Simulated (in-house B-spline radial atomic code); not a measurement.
Whole-atom quantities along the 95-electron series, configuration [Rn] 5f9. Breit and QED terms are first order and not part of the total energy; the density at the nucleus is averaged over the nuclear charge. Computed with a radial B-spline atomic code at the basis-set limit: Dirac-Hartree-Fock, average of the configuration, finite nuclei.

| ion | Z | E/Z² (Eh) | Σ<r²> (bohr²) | n(0)/Z³ (bohr⁻³) | Lamb diamagnetic shielding (ppm) | repulsion over attraction | Breit energy (eV) | self-energy (eV) | vacuum polarisation (eV) | Dirac less non-relativistic energy (Eh) |
| --- | --- | --- | --- | --- | --- | --- | --- | --- | --- | --- |
| Bk2+ | 97 | -3.4204 | 54.33 | 8.9725 | 15393.1 | 0.13511 | 1208.59 | 1165.23 | -298.43 | -3083.59 |
| Cf3+ | 98 | -3.4421 | 48.981 | 9.432 | 15688.2 | 0.13399 | 1255.48 | 1220.76 | -317.92 | -3242.34 |
| Es4+ | 99 | -3.4639 | 44.824 | 9.9446 | 15988.6 | 0.13281 | 1303.93 | 1278.82 | -338.81 | -3408.49 |
| Fm5+ | 100 | -3.4859 | 41.401 | 10.458 | 16294 | 0.13159 | 1353.92 | 1339.54 | -360.99 | -3581.94 |
| Md6+ | 101 | -3.508 | 38.496 | 11.04 | 16605.7 | 0.13033 | 1405.58 | 1403.13 | -384.84 | -3763.52 |
| No7+ | 102 | -3.5303 | 35.979 | 11.662 | 16923.6 | 0.12905 | 1458.92 | 1469.76 | -410.35 | -3953.36 |
| Lr8+ | 103 | -3.5527 | 33.767 | 12.264 | 17247.3 | 0.12774 | 1513.95 | 1539.61 | -437.36 | -4151.3 |
| Rf9+ | 104 | -3.5754 | 31.8 | 12.971 | 17578.9 | 0.1264 | 1570.85 | 1613.01 | -466.56 | -4358.73 |
| Db10+ | 105 | -3.5982 | 30.036 | 13.728 | 17918 | 0.12505 | 1629.64 | 1690.22 | -497.83 | -4575.59 |
| Sg11+ | 106 | -3.6213 | 28.443 | 14.54 | 18265 | 0.12367 | 1690.38 | 1771.56 | -531.36 | -4802.31 |
| Bh12+ | 107 | -3.6446 | 26.994 | 15.41 | 18620.6 | 0.12228 | 1753.15 | 1857.36 | -567.31 | -5039.37 |

Q: With what power of Z does the column «Dirac less non-relativistic energy (Eh)» change over this range?

A: A fit of the logarithm of its size against log Z from Z = 97 to 107 has slope 5.01. An unscreened hydrogenic electron would give 4 at low Z; screening makes the apparent power larger near the neutral end, and relativity raises it again at high Z.

Run times: 22 timed runs behind this needed 0.09 to 2.4 s of wall time each (median 0.83 s), on one thread (processor not recorded).
